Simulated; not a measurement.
cis-V(H2O)2(ox)2 (C4H4O10V). Total charge 0; doublet. Geometry PBE-D4/def2-SVP, basis def2-TZVP.

| run | HOMO (eV) | LUMO (eV) |
| --- | --- | --- |
| A | -5.85 | -5.21 |
| B | -10.82 | -2.61 |
| C | -8.39 | -4.68 |
| D | -6.58 | -5.36 |

Single mean-field runs in def2-TZVP are fitted with def2-universal-jkfit.

HOMO and LUMO are taken over both spins.

Task: The runs used PBE, PBE0, r2SCAN, ωB97X-V. Estimate which is which.

Result: A PBE (0 % exact exchange); B ωB97X-V (range-separated); C PBE0 (25 % exact exchange); D r2SCAN (0 % exact exchange). Exact exchange lowers occupied and raises empty levels; among semilocal functionals meta-GGAs tend to open the gap a little, and such runs are hard to tell apart. The gap grows from 0.63 eV (PBE) to 8.21 eV (ωB97X-V).

Time and hardware: 4 timed runs behind this (inputs of 19 atoms) needed 3.5 to 7 s of wall time each, on one NVIDIA H100 GPU, with 2 threads of AMD EPYC 7R13. The hosts and some GPUs were shared, so the times are rough. The program was a development build.
